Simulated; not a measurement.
Ideal-gas functions of C₂H₅NSi, SMILES `C[SiH2]C#N` at 500 K and 1 bar, from a frequency run at PBE0-D4/def2-TZVP.

Molar mass 71.15 g/mol, point group Cs (symmetry number 1), electronic degeneracy 1, moments of inertia 34.869, 150.924, 176.692 u Å². Harmonic wavenumbers (cm⁻¹, unscaled): 139, 154, 265, 355, 493, 582, 706, 706, 765, 885, 901, 946, 1283, 1446, 1449, 2250, 2255, 2333, 3059, 3145, 3151.

Use S(trans) = R[1.5 ln M + 2.5 ln T − 1.1517]; rotational temperatures θ = 24.2544 K / I; S(rot) = R[ln(√π/σ · √(T³/θAθBθC)) + 1.5]; for each mode x = 1.438777 ν̃/T, S = R[x/(eˣ − 1) − ln(1 − e⁻ˣ)] and H = RT x/(eˣ − 1); 1 cm⁻¹ = 0.0119627 kJ/mol; R = 8.31446 J/(mol·K).

Task: By hand: the entropy, in J/(mol·K).

Result: Translation 172.8. Rotation: θ = 0.6956, 0.1607, 0.1373 K, giving 112.1. Vibration, mode by mode: 15.99, 15.15, 10.77, 8.49, 6.07, 4.94, 3.72, 3.72, 3.25, 2.48, 2.39, 2.16, 0.99, 0.68, 0.67, 0.10, 0.09, 0.08, 0.01, 0.01, 0.01, in all 81.8. Electronic 0.0. Sum 366.7 J/(mol·K).

Task: By hand: H − E and G − E in kJ/mol, counted from the electronic energy.

Result: Zero-point energy ½ × 27268 × 0.0119627 = 163.1; thermal vibration 22.7; translation, rotation and pV give 4 RT = 16.6. H − E = 202.4 kJ/mol, and G − E = 202.4 − 500 × 366.7/1000 = 19.1 kJ/mol.

Vibration gives 22 % of the entropy, 16.0 J/(mol·K) of it from the mode under 150 cm⁻¹: soft modes count most, and the harmonic formula is weakest for them.

Wall times of runs on this molecule (9 atoms): PBE0-D4/def2-TZVP relaxation, 15 s; PBE0-D4/def2-TZVP vibrational analysis, 89 s. They ran on 2 threads of AMD EPYC 7R13. The hosts were shared, and the program was a development build.
